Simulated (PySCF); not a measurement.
Molfile (atoms numbered from 1):
```
C5H9ClSi2
     RDKit          3D

 17 16  0  0  0  0  0  0  0  0999 V2000
    2.4442    1.9315   -0.3314 C   0  0  0  0  0  0  0  0  0  0  0  0
    1.7918    0.6415   -0.4238 C   0  0  0  0  0  0  0  0  0  0  0  0
    1.2146   -0.4305   -0.4929 C   0  0  0  0  0  0  0  0  0  0  0  0
    0.3156   -2.0111   -0.6072 Si  0  0  0  0  0  4  0  0  0  0  0  0
   -1.4617   -1.8222   -0.0015 C   0  0  0  0  0  0  0  0  0  0  0  0
   -2.2843   -3.3696   -0.1725 Cl  0  0  0  0  0  0  0  0  0  0  0  0
   -2.1313   -0.7727    0.4940 C   0  0  0  0  0  0  0  0  0  0  0  0
   -1.5422    0.9890    0.8039 Si  0  0  0  0  0  4  0  0  0  0  0  0
    3.3127    1.9846   -1.0060 H   0  0  0  0  0  0  0  0  0  0  0  0
    2.7950    2.1237    0.6944 H   0  0  0  0  0  0  0  0  0  0  0  0
    1.7464    2.7369   -0.6108 H   0  0  0  0  0  0  0  0  0  0  0  0
    0.2622   -2.4779   -2.0216 H   0  0  0  0  0  0  0  0  0  0  0  0
    0.9760   -3.0527    0.2299 H   0  0  0  0  0  0  0  0  0  0  0  0
   -3.1804   -0.9555    0.7660 H   0  0  0  0  0  0  0  0  0  0  0  0
   -1.1544    1.6957   -0.4527 H   0  0  0  0  0  0  0  0  0  0  0  0
   -0.4213    1.0563    1.7865 H   0  0  0  0  0  0  0  0  0  0  0  0
   -2.7169    1.7038    1.3915 H   0  0  0  0  0  0  0  0  0  0  0  0
  1  2  1  0
  2  3  3  0
  3  4  1  0
  4  5  1  0
  5  6  1  0
  5  7  2  0
  7  8  1  0
  1  9  1  0
  1 10  1  0
  1 11  1  0
  4 12  1  0
  4 13  1  0
  7 14  1  0
  8 15  1  0
  8 16  1  0
  8 17  1  0
M  END
```

Geometry: PBE0-D3(BJ)/def2-SVP; GIAO shifts from PySCF 2.14, gas phase, non-relativistic, averaged over equivalent atoms.

At B97-2/pcSseg-1 (202 basis functions, 29 s wall time on 1 thread of an Arm Neoverse V2, shared host):
| atoms | δ (ppm) |
| --- | --- |
| C5 | 157.5 |
| C7 | 138.8 |
| C2 | 116.5 |
| C3 | 78.6 |
| C1 | 6.6 |
| Si4 | -73.8 |
| Si8 | -77.3 |
| Cl6 | 327.6 |
| H14 | 6.75 |
| H12/H13 | 4.48 |
| H15/H16/H17 | 4.33 |
| H9/H10/H11 | 2.00 |

Shifts are taken against calculated references (same method and geometry level): ¹³C (σ = 183.69 ppm) and ²⁹Si (σ = 357.41 ppm) and ¹H (σ = 31.38 ppm) vs TMS; ³⁵Cl (σ = 937.79 ppm) against HCl.

Q: Estimate the result of repeating the calculation with PBE0/pcSseg-1.

A: 
| atoms | δ at PBE0/pcSseg-1 | change |
| --- | --- | --- |
| C5 | 160.7 | +3.2 |
| C7 | 142.4 | +3.6 |
| C2 | 120.3 | +3.8 |
| C3 | 81.4 | +2.8 |
| C1 | 6.1 | -0.5 |
| Si4 | -74.2 | -0.4 |
| Si8 | -79.6 | -2.3 |
| Cl6 | 337.0 | +9.4 |
| H14 | 6.83 | +0.08 |
| H12/H13 | 4.58 | +0.10 |
| H15/H16/H17 | 4.42 | +0.09 |
| H9/H10/H11 | 1.99 | -0.01 |

Shifts are taken against calculated references (same method and geometry level): ¹³C (σ = 184.41 ppm) and ²⁹Si (σ = 351.99 ppm) and ¹H (σ = 31.27 ppm) vs TMS; HCl for ³⁵Cl (σ = 943.27 ppm).

The largest change is at Cl6 (chlorine bonded to C). Cost: 202 basis functions, 39 s wall time on 1 thread of an Arm Neoverse V2, shared host. The order of the carbon signals is the same at both levels.

Carbons that carry Cl, above all several Cl atoms, come out too deshielded, partly because spin–orbit coupling is missing.
